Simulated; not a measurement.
The numbers below are computed, except where a source is named.
Kinetic energies: the exact non-interacting value of the Kohn-Sham orbitals and orbital-free approximations, as 100 (|E| - |E exact|)/|E exact|, negative where the magnitude is too small. Species: Fe14+ [Ne] 3s2; Mc [Rn] 5f14 6d10 7s2 7p3; Sn2+ [Kr] 4d10 5s2; Ar3+ [Ne] 3s2 3p3. Code: a radial shooting solver on a logarithmic mesh with Libxc functionals. Model: non-relativistic Kohn-Sham, PBE, spin-polarised, spherical densities, point nucleus. Every spin shell is full or empty, so the densities are truly spherical. Functionals are evaluated on that one density, not self-consistently.

functional	Fe14+	Mc	Sn2+	Ar3+
exact (hartree)	1173.80	43582.6	6021.76	523.750
Thomas-Fermi	-6.83	-4.10	-5.29	-7.10
von Weizsacker	-42.91	-68.68	-58.43	-40.96
TF + vW	+50.26	+27.22	+36.28	+51.94
TF + vW/5	+4.59	+2.16	+3.03	+4.71
LC94	+0.22	+0.04	+0.08	+0.16
APBEK	+0.33	+0.05	+0.13	+0.28
revAPBEK	+0.65	+0.16	+0.31	+0.62
Perdew 92	-0.47	-0.62	-0.66	-0.53
Thakkar	-0.08	-0.87	-0.56	-0.09
Pearson	-1.35	-0.74	-0.91	-1.47
LKT	+28.49	+13.89	+19.20	+29.56
PG1	+23.01	+10.79	+15.09	+23.89
Ernzerhof	+0.10	-0.45	-0.39	+0.06

Run times: 4 timed runs behind this took 0.09 to 0.35 s of wall time each, on one thread (processor not recorded).
